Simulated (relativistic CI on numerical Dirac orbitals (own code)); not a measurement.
**Mc¹²⁺: computed level list**

Calculated at this level of theory: Dirac-Coulomb-Breit CI, orbitals from a KLI potential per configuration, model QED, unscaled Slater integrals (own radial code, finite nucleus).

CI space (outside the closed core [Xe] 4f14 5d10): 5f14 6s2 6p6 6d3, 5f14 6s2 6p6 6d2 7s, 5f14 6s2 6p6 6d2 6f, 5f14 6s2 6p5 6d4, 5f14 6s2 6p6 6d2 7p, 5f14 6s2 6p6 6d 7s 7p, 5f14 6s2 6p6 6d 6f 7s, 5f14 6s2 6p6 6d2 6g, 5f14 6s2 6p6 6d2 5g, 5f14 6s2 6p6 6d2 7d, 5f14 6s2 6p5 6d3 6f, 5f14 6s2 6p6 6d2 8s, 5f14 6s2 6p6 6d 5g 7p, 5f14 6s 6p6 6d4, 5f14 6s2 6p5 6d3 7s, 5f14 6s2 6p6 6d 5g 6f, 5f14 6s2 6p6 6d2 8p, 5f13 6s2 6p6 6d4, 5f13 6s2 6p6 6d3 5g, 5f14 6s2 6p6 6d2 7f, 5f14 6s2 6p6 6d 6g 7p, 5f14 6s2 6p6 6d2 9s, 5f13 6s2 6p6 6d3 7s, 5f14 6s2 6p6 6d 7s2, 5f14 6s2 6p6 6f 7s2, 5f14 6s2 6p6 7s2 7p, 5f14 6s2 6p6 6g 7s2, 5f14 6s2 6p6 5g 7s2, 5f14 6s2 6p6 6d 6f2, 5f14 6s2 6p6 6f2 7s, 5f14 6s2 6p6 6f3, 5f14 6s2 6p6 6f2 7p, 5f14 6s2 6p6 6f2 6g, 5f14 6s2 6p6 5g 6f2, 5f14 6s2 6p6 6d 5g2, 5f14 6s2 6p6 5g2 7s, 5f14 6s2 6p6 5g2 6f, 5f14 6s2 6p6 5g2 7p, 5f14 6s2 6p6 5g2 6g, 5f14 6s2 6p6 5g3, 5f14 6s2 6p6 6d 5g 7s, 5f14 6s2 6p6 5g 6f 7s, 5f14 6s2 6p6 5g 7s 7p, 5f14 6s2 6p6 5g 6g 7s, 5f14 6s2 6p6 6d 7p2, 5f14 6s2 6p6 7s 7p2, 5f14 6s2 6p6 6f 7p2, 5f14 6s2 6p6 7p3, 5f14 6s2 6p6 6g 7p2, 5f14 6s2 6p6 5g 7p2, 5f14 6s2 6p6 6d 6f 7p, 5f14 6s2 6p6 6f 7s 7p, 5f14 6s2 6p6 6f 6g 7p, 5f14 6s2 6p6 5g 6f 7p, 5f14 6s2 6p6 6d 6g 7s, 5f14 6s2 6p6 6f 6g 7s, 5f14 6s2 6p6 6g 7s 7p, 5f14 6s2 6p6 6g2 7s, 5f14 6p6 6d5, 5f14 6p5 6d6, 5f14 6s 6p6 6d2 7s2, 5f14 6s 6p6 6d 6f 7s2, 5f14 6s 6p6 6d 7s2 7p, 5f14 6s 6p6 6d 6g 7s2, 5f14 6s 6p6 6d 5g 7s2. Double excitations out of closed p, d and f shells are left out; levels of such configurations are missing from the list, as are those of other unlisted configurations, and high levels can miss mixing partners. These lack a partner that the ground configuration has and come out too high: 5f14 6s2 6p6 6d2 7d, 5f14 6s2 6p5 6d3 6f, 5f14 6s2 6p6 6d2 8s, 5f14 6s2 6p5 6d3 7s, 5f14 6s2 6p6 6d2 8p.

The lowest level is 5f14 6s2 6p6 6d3 4F_3/2, with 50 % of that term; Hund's rules for 5f14 6s2 6p6 6d3 give 4F with J = 3/2, in agreement.

```
No.     Configuration  Term     J   E (eV)   %  Lifetime (s)
  1  5f14 6s2 6p6 6d3    4F   3/2   0.0000  50              
  2  5f14 6s2 6p6 6d3    4F   5/2   5.4552  84      4.60e-04
  3  5f14 6s2 6p6 6d3    4P   3/2   6.3288  38      5.60e-04
  4  5f14 6s2 6p6 6d3    2G   7/2   6.8754  46      3.63e-02
  5  5f14 6s2 6p6 6d3    2H   9/2   7.0020  43      1.23e+02
  6  5f14 6s2 6p6 6d3    4P   1/2   7.0495  57      1.43e-03
  7  5f14 6s2 6p6 6d3    4P   5/2  10.1086  44      2.33e-03
  8  5f14 6s2 6p6 6d3    4F   7/2  12.2799  60      2.29e-04
  9  5f14 6s2 6p6 6d3    4F   9/2  12.9066  52      3.98e-04
 10  5f14 6s2 6p6 6d3    4P   3/2  13.5822  42      1.81e-04
 11  5f14 6s2 6p6 6d3    2P   1/2  13.8107  56      2.91e-04
 12  5f14 6s2 6p6 6d3    2H  11/2  14.2967  99      9.23e-04
 13  5f14 6s2 6p6 6d3    2D   5/2  14.3327  42      3.71e-04
 14  5f14 6s2 6p6 6d3    2D   5/2  15.2721  45      5.67e-04
 15  5f14 6s2 6p6 6d3    2F   7/2  15.5237  81      6.81e-04
 16  5f14 6s2 6p6 6d3    2D   3/2  18.1374  64      2.61e-04
 17  5f14 6s2 6p6 6d3    2G   9/2  19.6609  51      1.82e-04
 18  5f14 6s2 6p6 6d3    2D   3/2  21.6622  58      1.73e-04
 19  5f14 6s2 6p6 6d3    2D   5/2  23.2656  63      1.21e-04
 20        6d2(3F) 7s    4F   3/2  27.7683  80      1.91e-05
 21        6d2(3F) 7s    4F   5/2  28.5926  48      1.19e-05
 22        6d2(3P) 7s    4P   1/2  31.2967  64      1.05e-05
 23        6d2(3F) 7s    4F   7/2  34.1912  88      1.20e-05
 24        6d2(3F) 7s    4F   5/2  34.8860  48      1.12e-05
 25        6d2(3P) 7s    4P   3/2  35.7318  85      1.09e-05
 26        6d2(3F) 7s    2F   5/2  36.2134  47      8.35e-06
 27        6d2(1G) 7s    2G   9/2  36.2199  54      1.06e-05
 28        6d2(3P) 7s    2P   3/2  37.1734  41      8.88e-06
 29        6d2(1G) 7s    2G   7/2  37.2658  70      9.35e-06
 30        6d2(3P) 7s    2P   1/2  37.9197  74      7.84e-06
```

Energies count from the lowest computed level; lifetimes are radiative, by E1, M1, E2, M2, E3 decay to levels of this space only. Percentages are summed over parent terms; the parents shown are those of the largest component, closed shells are left out there.

The mean weight of the leading LS term, summed over parents, in these 30 levels is 59 %, and that of the leading jj configuration (from the same eigenvectors) 95 %, so jj coupling describes them better and the LS labels are nominal.

At this charge energies of transitions that change n are usually good to better than 1 %, and those within a shell (Δn = 0) to a few per cent. Terms inside the open d or f shell come out 10 to 20 % too wide with unscaled integrals. Levels and lines within the n = 5 or 6 shells can be off by up to 10 % or somewhat more, and those that change n by about 2 %, since core polarisation is missing.

LS names give the leading component of a level, which can be under half, so a name can repeat, a term be missing and a line seem to break the LS rules.

Timing: the calculation behind this took 21 s (wall time) on one thread of Arm Neoverse V1. The host was shared with other jobs, which can slow a run.
